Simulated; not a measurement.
All-electron atom: the xenon ion Xe+ in [Kr] 4d10 5s2 5p5 (the NIST ground configuration).

Calculated with a radial shooting solver on a logarithmic mesh with Libxc functionals: Dirac Kohn-Sham, BLYP, spin-unpolarised, spherical densities, finite nucleus; open shells fill j = l - 1/2 first; Fermi nuclear charge, rms radius 4.7859 fm.

Energy parts (eV):
total: -202731.600
kinetic: 215377.679
electron-nucleus: -492415.926
Hartree: 79411.067
exchange-correlation: -5104.420

Orbitals (lengths in bohr, moments of r in powers of bohr; <r^-3> diverges for s and p1/2; r(max) is where P^2 peaks):
| orbital | occ. | eigenvalue (eV) | r(max) | <r^2> | <r^-3> | <r^4> | small-component weight |
|---|---|---|---|---|---|---|---|
| 1s1/2 | 2 | -34359.05 | 0.01715 | 0.0009637 | - | 2.434e-06 | 3.96e-02 |
| 2s1/2 | 2 | -5353.841 | 0.09710 | 0.01543 | - | 0.0004111 | 8.50e-03 |
| 2p1/2 | 2 | -5031.177 | 0.07437 | 0.01139 | - | 0.0002616 | 8.53e-03 |
| 2p3/2 | 4 | -4706.398 | 0.07926 | 0.01267 | 5571 | 0.0003163 | 8.09e-03 |
| 3s1/2 | 2 | -1102.652 | 0.2792 | 0.1072 | - | 0.01750 | 2.53e-03 |
| 3p1/2 | 2 | -968.4697 | 0.2656 | 0.1020 | - | 0.01660 | 2.48e-03 |
| 3p3/2 | 4 | -906.7998 | 0.2764 | 0.1100 | 1082 | 0.01920 | 2.35e-03 |
| 3d3/2 | 4 | -670.4836 | 0.2241 | 0.09197 | 174.1 | 0.01543 | 2.24e-03 |
| 3d5/2 | 6 | -657.4475 | 0.2272 | 0.09427 | 160.5 | 0.01616 | 2.20e-03 |
| 4s1/2 | 2 | -206.8568 | 0.6612 | 0.5802 | - | 0.4946 | 7.39e-04 |
| 4p1/2 | 2 | -159.3531 | 0.6769 | 0.6337 | - | 0.6091 | 6.76e-04 |
| 4p3/2 | 4 | -147.0227 | 0.7011 | 0.6820 | 216.7 | 0.7060 | 6.37e-04 |
| 4d3/2 | 4 | -70.1893 | 0.7433 | 0.8845 | 27.16 | 1.323 | 4.95e-04 |
| 4d5/2 | 6 | -68.1988 | 0.7517 | 0.9069 | 24.79 | 1.393 | 4.84e-04 |
| 5s1/2 | 2 | -28.8308 | 1.610 | 3.754 | - | 21.31 | 1.38e-04 |
| 5p1/2 | 2 | -17.7250 | 1.817 | 5.181 | - | 42.78 | 1.01e-04 |
| 5p3/2 | 3 | -16.3363 | 1.895 | 5.668 | 24.13 | 51.29 | 9.22e-05 |
| 5d3/2 | 0 | -4.2366 | 3.119 | 19.14 | 0.9647 | 674.6 | 2.73e-05 |

The highest occupied level is 5p3/2 at -16.336 eV. For comparison, the ionisation energy in NIST's Atomic Spectra Database is 20.975 eV (semi-empirical). In exact Kohn-Sham theory the highest level is minus the ionisation energy, but local and semilocal functionals leave it too shallow, through self-interaction and a potential that decays too fast; potentials with the right tail come closer. The density falls to 0.001 e/bohr^3 at r = 4.13 bohr.

Beside tabulated values, note that spin-unpolarised runs miss the spin-polarisation part of the exchange energy of open shells.

Cost: the run behind this took 0.13 s of wall time on one thread (processor not recorded).
